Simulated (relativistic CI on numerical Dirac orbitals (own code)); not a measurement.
# The 57-electron sequence from Bk XLI to Lr XLVII

Calculated at this level of theory: Dirac-Coulomb-Breit CI, KLI orbitals optimised for each configuration, model QED, unscaled Slater integrals (own radial code, finite nucleus).

Configurations in the expansion (outside the closed core [Ar] 3d10 4p6 4d10): 4s²4f⁹5s², 4s²4f¹¹, 4s²4f³5s²5p⁶, 4s²4f¹⁰5s, 4s²4f¹⁰6s, 4s4f¹¹5s. The list is cut by size and lacks configurations that can hold low levels.

Energies above each ion's lowest level, in cm⁻¹. Levels are followed by their leading LS label, which can pass from one level to another where the coupling changes.

```
     Ion  4s²4f¹¹ ⁴I°15/2  4s²4f¹¹ ²G°9/2  4s²4f¹¹ ²H°11/2  4s²4f¹¹ ²P°3/2  4s²4f¹¹ ²D°5/2
  Bk XLI              0.0         40943.1          55682.6         67470.5        112707.5
 Cf XLII              0.0         41562.9          56845.4         68668.3        115207.0
Es XLIII              0.0         42185.8          58001.8         69868.6        117693.1
 Fm XLIV              0.0         42812.1          59152.8         71072.3        120168.2
  Md XLV              0.0         43442.4          60299.2         72279.9        122634.4
 No XLVI              0.0         44077.1          61441.9         73492.0        125093.4
Lr XLVII              0.0         44716.5          62581.5         74709.4        127547.2
```

The lowest level keeps the configuration 4s²4f¹¹ and J = 15/2 throughout.

Between Z = 100 and 103 the energy of 4s²4f¹¹ ²G°9/2 follows a local power law Z^1.5. For orientation: electrostatic splittings inside a shell grow about linearly with the screened charge, excitations that change n as its square, and fine structure as its fourth power; written in Z itself the exponents are larger, since the screened charge grows faster in proportion.

Time and hardware: 7 timed runs behind this took 0.7 to 0.74 s of wall time each (median 0.72 s), on one thread (processor not recorded).
